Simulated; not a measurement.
The hassium ion Hs3+, 105 electrons, occupied as [Rn] 5f14 6d4 7s1.

Method: scalar-relativistic Kohn-Sham, LDA (Slater exchange, Perdew-Wang correlation), spin-polarised, spherical densities, point nucleus; open shells are filled with parallel spins first (spin-orbit coupling, left out, can overturn this in heavy ions); computed with a radial shooting solver on a logarithmic mesh with Libxc functionals.

Energy parts (hartree):
total: -42602.4193
kinetic: 55416.7166
electron-nucleus: -112618.9888
Hartree: 15216.5237
exchange-correlation: -616.6707

Orbitals (lengths in bohr, moments of r in powers of bohr; r(max) is where P^2 peaks):
| orbital | occ. | eigenvalue (hartree) | r(max) | <r> |
|---|---|---|---|---|
| 1s up | 1 | -6433.499 | 0.005750 | 0.01045 |
| 1s down | 1 | -6433.498 | 0.005750 | 0.01045 |
| 2s up | 1 | -1287.571 | 0.03665 | 0.04389 |
| 2s down | 1 | -1287.566 | 0.03665 | 0.04389 |
| 2p up | 3 | -986.7015 | 0.03348 | 0.04360 |
| 2p down | 3 | -986.6969 | 0.03348 | 0.04360 |
| 3s up | 1 | -342.0221 | 0.1056 | 0.1143 |
| 3s down | 1 | -342.0196 | 0.1056 | 0.1143 |
| 3p up | 3 | -261.4565 | 0.1134 | 0.1232 |
| 3p down | 3 | -261.4539 | 0.1134 | 0.1232 |
| 3d up | 5 | -209.8370 | 0.09360 | 0.1133 |
| 3d down | 5 | -209.8333 | 0.09360 | 0.1133 |
| 4s up | 1 | -96.26922 | 0.2341 | 0.2443 |
| 4s down | 1 | -96.26475 | 0.2341 | 0.2443 |
| 4p up | 3 | -70.21945 | 0.2599 | 0.2722 |
| 4p down | 3 | -70.21504 | 0.2599 | 0.2722 |
| 4d up | 5 | -50.57002 | 0.2625 | 0.2810 |
| 4d down | 5 | -50.56502 | 0.2625 | 0.2810 |
| 4f up | 7 | -31.74955 | 0.2218 | 0.2680 |
| 4f down | 7 | -31.74484 | 0.2218 | 0.2680 |
| 5s up | 1 | -24.78750 | 0.4690 | 0.4856 |
| 5s down | 1 | -24.77814 | 0.4690 | 0.4857 |
| 5p up | 3 | -16.21047 | 0.5346 | 0.5600 |
| 5p down | 3 | -16.20134 | 0.5346 | 0.5600 |
| 5d up | 5 | -9.18997 | 0.5904 | 0.6371 |
| 5d down | 5 | -9.17941 | 0.5904 | 0.6367 |
| 6s up | 1 | -5.08289 | 0.9498 | 1.021 |
| 6s down | 1 | -5.03980 | 0.9476 | 1.016 |
| 6p up | 3 | -2.92698 | 1.160 | 1.283 |
| 6p down | 3 | -2.84969 | 1.153 | 1.271 |
| 5f up | 7 | -2.76181 | 0.6703 | 0.8021 |
| 5f down | 7 | -2.73921 | 0.6696 | 0.7968 |
| 6d up | 4 | -1.30444 | 1.539 | 1.803 |
| 7s up | 1 | -1.28672 | 2.151 | 2.342 |
| 6d down | 0 | -1.19375 | 1.520 | 1.802 |
| 7s down | 0 | -1.17761 | 2.163 | 2.389 |

The highest occupied level is 7s up at -35.014 eV. For comparison, the ionisation energy in NIST's Atomic Spectra Database is 37.7 eV (semi-empirical). In exact Kohn-Sham theory the highest level is minus the ionisation energy, but local and semilocal functionals leave it too shallow, through self-interaction and a potential that decays too fast; potentials with the right tail come closer.

Time and hardware: the run behind this took 0.38 s of wall time on one thread (processor not recorded).
